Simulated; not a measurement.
`[SiH3]CC1[SiH2][SiH2]1` + H₂ → `CC1[SiH2][SiH2]1` + SiH₄  (hydrogenolysis of a C–Si bond)

Computed with an electronic-structure code on PBE0-D4/def2-TZVP structures; ΔE is electronic, products minus reactants. CBS: MP2 limit from def2 TZ/QZ plus the TZ coupled-cluster correction, frozen cores. This one scheme is used for every species. Functionals use def2-TZVPP. B3LYP here is the variant with VWN-RPA as its local correlation; programs differ in this. One conformer a species, not always the lowest.

```
             level  ΔE (kJ/mol)  difference from CCSD(T)/CBS
            PBE-D4        -23.5                          2.3
         r2SCAN-D4        -26.1                         -0.3
           PBE0-D4        -26.9                         -1.1
          B3LYP-D4        -28.7                         -2.9
           ωB97X-V        -30.5                         -4.7
           ωB97M-V        -27.5                         -1.7
            B2PLYP        -36.1                        -10.3
               PBE        -32.8                         -7.0
            r2SCAN        -28.8                         -3.0
              PBE0        -35.3                         -9.5
             B3LYP        -43.5                        -17.7
     HF/def2-TZVPP        -57.7                        -31.9
    MP2/def2-TZVPP        -22.3                          3.5
SCS-MP2/def2-TZVPP        -30.2                         -4.4
   CCSD/def2-TZVPP        -34.9                         -9.1
CCSD(T)/def2-TZVPP        -29.4                         -3.6
     HF/def2-QZVPP        -57.4                        -31.6
    MP2/def2-QZVPP        -20.1                          5.7
SCS-MP2/def2-QZVPP        -28.1                         -2.3
      HF/CBS(def2)        -57.3                        -31.5
     MP2/CBS(def2)        -18.6                          7.2
    CCSD/CBS(def2)        -31.2                         -5.4
       CCSD(T)/CBS        -25.8                            0
```

Largest T1 diagnostic among the species: 0.013.

In def2-TZVPP, CCSD(T) changes the Hartree–Fock value by +28.3 kJ/mol (the triples alone add +5.5 kJ/mol) and MP2 changes it by +35.4 kJ/mol. The D4 term adds +14.8 kJ/mol with B3LYP and +8.4 kJ/mol with PBE0; it sums over pairs of atoms, weighted by their polarisabilities, and B3LYP, whose exchange is more repulsive, gets the larger term.

CCSD(T)/CBS has its own doubt, a few kJ/mol and more with outer-core shells, so smaller differences from it don't rank the levels.

Wall times of runs on species here (2 to 15 atoms): B97M-V/def2-TZVPP single point (2 runs), 0.15 to 2 s each on 2 threads; PBE0-D4/def2-TZVPP single point (4 runs), 0.05 to 3.6 s each on 2 to 4 threads, plus one NVIDIA H100 GPU for one of the runs; B3LYP-D4/def2-TZVPP single point (4 runs), 0.1 to 6 s each on 2 to 4 threads, plus one NVIDIA H100 GPU for one of the runs; wB97M-V/def2-TZVPP single point (4 runs), 0.15 to 11 s each on 2 to 4 threads, plus one NVIDIA H100 GPU for one of the runs; CCSD(T)/def2-QZVPP single point (2 runs), 0.15 to 12 s each on 2 threads; MP2/def2-QZVPP single point (2 runs), 3.3 to 21 s each on 2 to 4 threads, plus one NVIDIA H100 GPU for one of the runs. They ran on AMD EPYC 7R13 or AMD EPYC 7R43 (where recorded). Some hosts and some GPUs were shared, and the program was a development build.
